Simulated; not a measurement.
Reactions of CH₇BO₂SSi (`C[SiH2]SB(O)O`).

Computed with an electronic-structure code on PBE0-D4/def2-TZVP structures; ΔE is electronic, products minus reactants. CCSD(T)/CBS adds triple-zeta CCSD(T) − MP2 to the extrapolated MP2 energy (def2 sets, frozen cores). This one scheme is used for every species. def2 core potentials past Kr. For Br, Ge, Te outer-core shells are correlated without core-valence functions, which leaves a few kJ/mol of doubt a bond. Scalar relativity is left out up to krypton. Each species was taken in one conformer, which may not be the lowest.

**Question.** Order these by ΔE at CCSD(T)/CBS, lowest first. (An estimate is asked.)
A. `C[SiH2]SB(O)O` + `N[SiH3]` → `C[SiH2]N[SiH3]` + `OB(O)S`
B. `C[SiH2]SB(O)O` + CH₃OH → `CO[SiH2]C` + `OB(O)S`
C. `C[SiH2]SB(O)O` + `P[TeH]` → `OB(O)[TeH]` + `C[SiH2]SP`
D. `C[SiH2]SB(O)O` + `[OH][GeH3]` → `C[SiH2][O][GeH3]` + `OB(O)S`
E. `C[SiH2]SB(O)O` + HBr → `C[SiH2]Br` + `OB(O)S`

**Answer.** D (-9.2 kcal/mol), E (-7.0 kcal/mol), B (-5.0 kcal/mol), A (+2.6 kcal/mol), C (+13.2 kcal/mol).

Largest T1 diagnostic: 0.012, for `OB(O)S`.

Wall times of runs on species here: PBE0-D4/def2-TZVP vibrational analysis (12 runs), 3.5 s to 2.5 min each. They ran on 2 to 4 threads of various AMD EPYC, Arm Neoverse and Intel Xeon processors (where recorded). Some shared hosts; development build.
